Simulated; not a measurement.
Born–Oppenheimer molecular dynamics of ClH7O2SiSn (12 atoms, charge 0, multiplicity 1). It starts at the highest image of a converged band. Of that band: A structure lower than the last end lies on the path between it and the top, so the climb from that side starts below the end, which may itself be a saddle point or a shallow side well. Neighbouring images differ by up to 1.5 eV, so the band resolves the path poorly. A vibrational analysis at the climbing image gives one clearly imaginary mode, 1213i cm⁻¹: a first-order saddle point.

The calculation used RKS BHLYP-D4/def2-SVP.

```
ensemble                      : NVE (velocity Verlet)
time step                     : 0.5 fs
steps asked                   : 200
starting velocities drawn for : 300 K
seed                          : 10605
```

Frames 0.5 fs apart, positions in Å, forces in eV/Å.

Velocities at 50 fs (Å/ps):

```
Sn -3.38 -2.25 2.39
Cl 0.46 -2.39 -11.83
O -6.17 0.27 8.73
H 4.54 4.35 23.10
H -13.16 -20.43 9.78
O 1.52 1.33 -6.08
H -9.92 10.65 -2.18
Si 14.73 11.05 1.64
H 30.41 15.11 -13.97
H -27.29 20.95 8.39
H -7.06 -17.68 0.74
H 67.27 3.13 20.36
```

```xyz
12
Properties=species:S:1:pos:R:3:forces:R:3 time_fs=50 energy_less_start_eV=-1.133 T=1177
Sn -0.098 0.208 -0.128 0.31 -0.79 0.15
Cl -1.325 0.268 1.992 0.25 0.49 0.01
O 1.471 0.209 -1.355 -0.20 0.42 0.46
H 2.134 -0.472 -1.244 -0.18 -0.09 0.13
H -0.918 1.479 -0.832 -0.26 0.01 -0.31
O 0.096 -1.692 0.306 0.19 -0.08 -0.71
H -0.382 -1.865 1.113 -0.19 -0.05 0.19
Si 2.096 2.369 1.289 -0.49 0.09 -0.66
H 3.514 2.543 0.877 -0.15 -0.45 0.13
H 1.245 2.898 0.177 0.14 -0.13 0.21
H 1.812 3.224 2.451 -0.02 -0.24 0.29
H 1.600 0.922 1.477 0.59 0.82 0.12
12
Properties=species:S:1:pos:R:3:forces:R:3 time_fs=50.5 energy_less_start_eV=-1.148 T=1188
Sn -0.100 0.206 -0.127 0.33 -0.80 0.12
Cl -1.325 0.267 1.986 0.23 0.50 0.08
O 1.468 0.209 -1.351 -0.02 0.31 0.46
H 2.136 -0.469 -1.232 -0.29 0.03 0.10
H -0.925 1.469 -0.828 -0.30 0.09 -0.36
O 0.097 -1.691 0.303 0.06 -0.17 -0.48
H -0.387 -1.859 1.112 -0.07 -0.04 0.00
Si 2.104 2.374 1.289 -0.39 0.09 -0.87
H 3.529 2.550 0.871 -0.33 -0.41 0.17
H 1.231 2.908 0.182 0.26 -0.23 0.32
H 1.809 3.215 2.452 0.00 -0.14 0.39
H 1.634 0.925 1.488 0.52 0.77 0.08
12
Properties=species:S:1:pos:R:3:forces:R:3 time_fs=51 energy_less_start_eV=-1.156 T=1195
Sn -0.102 0.205 -0.126 0.34 -0.79 0.09
Cl -1.325 0.266 1.980 0.21 0.50 0.15
O 1.465 0.210 -1.346 0.14 0.22 0.45
H 2.137 -0.467 -1.221 -0.39 0.13 0.07
H -0.932 1.459 -0.824 -0.33 0.15 -0.41
O 0.098 -1.691 0.300 -0.07 -0.25 -0.25
H -0.392 -1.854 1.111 0.06 -0.03 -0.19
Si 2.111 2.380 1.290 -0.30 0.10 -1.05
H 3.543 2.557 0.864 -0.49 -0.37 0.21
H 1.218 2.918 0.187 0.38 -0.31 0.41
H 1.805 3.205 2.453 0.02 -0.05 0.47
H 1.670 0.929 1.498 0.44 0.70 0.04
12
Properties=species:S:1:pos:R:3:forces:R:3 time_fs=51.5 energy_less_start_eV=-1.160 T=1197
Sn -0.103 0.204 -0.124 0.34 -0.76 0.05
Cl -1.324 0.265 1.974 0.19 0.51 0.23
O 1.462 0.210 -1.342 0.27 0.16 0.44
H 2.137 -0.465 -1.208 -0.46 0.20 0.05
H -0.941 1.449 -0.822 -0.36 0.20 -0.44
O 0.099 -1.690 0.297 -0.19 -0.33 -0.04
H -0.397 -1.849 1.110 0.18 -0.04 -0.36
Si 2.118 2.386 1.291 -0.22 0.13 -1.18
H 3.556 2.562 0.858 -0.62 -0.33 0.24
H 1.206 2.927 0.193 0.48 -0.38 0.48
H 1.802 3.196 2.456 0.04 0.03 0.54
H 1.707 0.935 1.509 0.35 0.61 0.00
12
Properties=species:S:1:pos:R:3:forces:R:3 time_fs=52 energy_less_start_eV=-1.161 T=1198
Sn -0.105 0.203 -0.123 0.33 -0.72 0.00
Cl -1.324 0.264 1.968 0.17 0.52 0.30
O 1.459 0.210 -1.337 0.36 0.14 0.42
H 2.137 -0.462 -1.196 -0.49 0.23 0.03
H -0.950 1.440 -0.820 -0.38 0.23 -0.47
O 0.099 -1.689 0.294 -0.28 -0.41 0.12
H -0.402 -1.844 1.108 0.27 -0.05 -0.48
Si 2.126 2.391 1.291 -0.15 0.19 -1.27
H 3.567 2.566 0.853 -0.72 -0.28 0.26
H 1.196 2.935 0.200 0.56 -0.45 0.53
H 1.798 3.186 2.460 0.07 0.10 0.58
H 1.744 0.943 1.519 0.26 0.49 -0.03
12
Properties=species:S:1:pos:R:3:forces:R:3 time_fs=52.5 energy_less_start_eV=-1.161 T=1199
Sn -0.107 0.202 -0.122 0.30 -0.66 -0.06
Cl -1.324 0.263 1.962 0.15 0.52 0.38
O 1.456 0.210 -1.333 0.41 0.16 0.40
H 2.135 -0.459 -1.184 -0.47 0.22 0.02
H -0.960 1.432 -0.819 -0.38 0.25 -0.49
O 0.100 -1.689 0.290 -0.34 -0.46 0.23
H -0.406 -1.839 1.105 0.33 -0.07 -0.55
Si 2.133 2.397 1.292 -0.09 0.25 -1.31
H 3.577 2.570 0.848 -0.79 -0.23 0.28
H 1.186 2.942 0.209 0.62 -0.49 0.55
H 1.795 3.177 2.466 0.09 0.15 0.60
H 1.782 0.952 1.530 0.17 0.36 -0.06
12
Properties=species:S:1:pos:R:3:forces:R:3 time_fs=53 energy_less_start_eV=-1.162 T=1200
Sn -0.108 0.201 -0.121 0.26 -0.58 -0.13
Cl -1.323 0.262 1.956 0.12 0.53 0.46
O 1.453 0.211 -1.328 0.42 0.22 0.37
H 2.132 -0.454 -1.172 -0.41 0.17 0.02
H -0.972 1.424 -0.820 -0.37 0.24 -0.49
O 0.101 -1.688 0.287 -0.36 -0.51 0.27
H -0.409 -1.835 1.100 0.35 -0.11 -0.55
Si 2.140 2.402 1.292 -0.05 0.34 -1.29
H 3.585 2.573 0.844 -0.82 -0.17 0.28
H 1.178 2.948 0.219 0.66 -0.53 0.56
H 1.792 3.168 2.473 0.13 0.19 0.59
H 1.821 0.961 1.540 0.07 0.21 -0.08
12
Properties=species:S:1:pos:R:3:forces:R:3 time_fs=53.5 energy_less_start_eV=-1.165 T=1201
Sn -0.110 0.199 -0.120 0.20 -0.48 -0.21
Cl -1.323 0.261 1.951 0.10 0.54 0.53
O 1.450 0.211 -1.323 0.39 0.32 0.33
H 2.128 -0.450 -1.159 -0.31 0.09 0.02
H -0.983 1.416 -0.822 -0.34 0.22 -0.48
O 0.101 -1.688 0.284 -0.35 -0.54 0.24
H -0.412 -1.830 1.094 0.32 -0.16 -0.49
Si 2.147 2.408 1.292 -0.03 0.43 -1.21
H 3.591 2.575 0.841 -0.82 -0.10 0.28
H 1.172 2.952 0.230 0.69 -0.56 0.54
H 1.789 3.159 2.481 0.17 0.20 0.56
H 1.859 0.971 1.550 -0.02 0.05 -0.10
12
Properties=species:S:1:pos:R:3:forces:R:3 time_fs=54 energy_less_start_eV=-1.167 T=1203
Sn -0.112 0.198 -0.118 0.13 -0.37 -0.30
Cl -1.323 0.260 1.945 0.07 0.54 0.61
O 1.447 0.212 -1.318 0.34 0.44 0.28
H 2.123 -0.445 -1.147 -0.19 -0.02 0.04
H -0.996 1.409 -0.825 -0.31 0.18 -0.47
O 0.102 -1.688 0.281 -0.29 -0.57 0.16
H -0.414 -1.826 1.087 0.26 -0.22 -0.37
Si 2.155 2.414 1.292 -0.03 0.52 -1.08
H 3.595 2.578 0.838 -0.79 -0.03 0.26
H 1.167 2.956 0.243 0.69 -0.57 0.49
H 1.787 3.151 2.490 0.21 0.21 0.50
H 1.898 0.981 1.560 -0.10 -0.11 -0.11
12
Properties=species:S:1:pos:R:3:forces:R:3 time_fs=54.5 energy_less_start_eV=-1.168 T=1204
Sn -0.113 0.197 -0.117 0.04 -0.24 -0.40
Cl -1.323 0.259 1.939 0.05 0.55 0.68
O 1.444 0.212 -1.313 0.27 0.57 0.22
H 2.118 -0.441 -1.134 -0.05 -0.14 0.06
H -1.010 1.403 -0.829 -0.26 0.12 -0.44
O 0.102 -1.688 0.278 -0.20 -0.58 0.03
H -0.415 -1.822 1.079 0.17 -0.28 -0.20
Si 2.162 2.419 1.292 -0.05 0.59 -0.90
H 3.598 2.580 0.836 -0.72 0.04 0.23
H 1.164 2.958 0.257 0.66 -0.57 0.43
H 1.785 3.144 2.501 0.26 0.20 0.41
H 1.936 0.991 1.570 -0.18 -0.26 -0.12
12
Properties=species:S:1:pos:R:3:forces:R:3 time_fs=55 energy_less_start_eV=-1.166 T=1202
Sn -0.115 0.196 -0.116 -0.05 -0.11 -0.50
Cl -1.322 0.258 1.934 0.02 0.56 0.76
O 1.442 0.213 -1.308 0.22 0.69 0.17
H 2.113 -0.436 -1.122 0.07 -0.25 0.07
H -1.024 1.397 -0.834 -0.20 0.06 -0.41
O 0.103 -1.688 0.275 -0.09 -0.59 -0.13
H -0.415 -1.819 1.071 0.06 -0.35 -0.01
Si 2.169 2.425 1.292 -0.09 0.65 -0.67
H 3.598 2.583 0.834 -0.63 0.11 0.19
H 1.163 2.958 0.271 0.62 -0.55 0.35
H 1.784 3.137 2.513 0.31 0.18 0.31
H 1.974 1.000 1.579 -0.25 -0.39 -0.13
12
Properties=species:S:1:pos:R:3:forces:R:3 time_fs=55.5 energy_less_start_eV=-1.160 T=1197
Sn -0.116 0.194 -0.115 -0.16 0.02 -0.61
Cl -1.322 0.257 1.928 -0.01 0.56 0.83
O 1.439 0.213 -1.304 0.19 0.78 0.12
H 2.108 -0.433 -1.109 0.18 -0.33 0.09
H -1.038 1.391 -0.840 -0.13 -0.01 -0.36
O 0.103 -1.688 0.272 0.03 -0.61 -0.30
H -0.416 -1.817 1.062 -0.06 -0.41 0.19
Si 2.176 2.431 1.292 -0.14 0.67 -0.39
H 3.597 2.586 0.833 -0.50 0.19 0.15
H 1.163 2.957 0.287 0.55 -0.52 0.25
H 1.784 3.130 2.526 0.36 0.16 0.19
H 2.012 1.009 1.588 -0.31 -0.49 -0.14
```

Of the whole run (100 fs, mean temperature of the second half 1280 K): The conserved energy stayed within 0.091 meV per atom of its start (net change 0.021 meV per atom), so the integration is sound. The kinetic energy rose, since the run started high on the potential surface and went downhill. It ends in pieces (ClH3O2Sn + H4Si), so much of that is their flight and rotation, not heat. A run of 0.1 ps of so small a system gives no equilibrium averages. The orbitals stay closed-shell, which can raise the energy where a bond breaks towards radicals; this wasn't checked here.

Time of the run: 8.6 min on 4 threads of Arm Neoverse V2 (shared host), peak memory 0.34 GiB.
